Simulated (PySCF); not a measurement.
BH5O4Ti, SMILES B[O][Ti]([OH])([OH])[OH], multiplicity 1. Heavy atoms are numbered as in [O:1]([Ti:2]([OH:3])([OH:5])[OH:7])[BH2:9]. Hydrogens are named by the atom that carries them.

Geometry optimised at r2SCAN-D4/def2-SVP. The multiplicity is an assumed one; other spin states were not compared. Other conformers were not sampled.

The numbers are results of PBE/def2-TZVP (PySCF), not measurements.

ESP charges are fitted to the potential on shells at 1.4 to 2.0 van der Waals radii. Atomic charges (e), one atom of each kind:

```
atom      ESP fit  Mulliken  Löwdin  meta-Löwdin    IAO
--------  -------  --------  ------  -----------  -----
O1          -0.38     -0.52    0.18   (withheld)  -0.50
Ti2          1.16      1.41    0.31         1.35   1.38
O3 (OH)     -0.74     -0.63   -0.20   (withheld)  -0.69
H on O3      0.45      0.33    0.18   (withheld)   0.37
B9 (BH2)     0.37      0.08   -0.48         0.09   0.11
H on B9     -0.14     -0.02    0.05        -0.01  -0.01
```

### Question
Some entries are withheld; supply them. (Estimate from the structure and the level; the computed values follow.)

### Answer

- O1, meta-Löwdin: -0.49
- O3 (OH), meta-Löwdin: -0.67
- H on O3, meta-Löwdin: 0.36
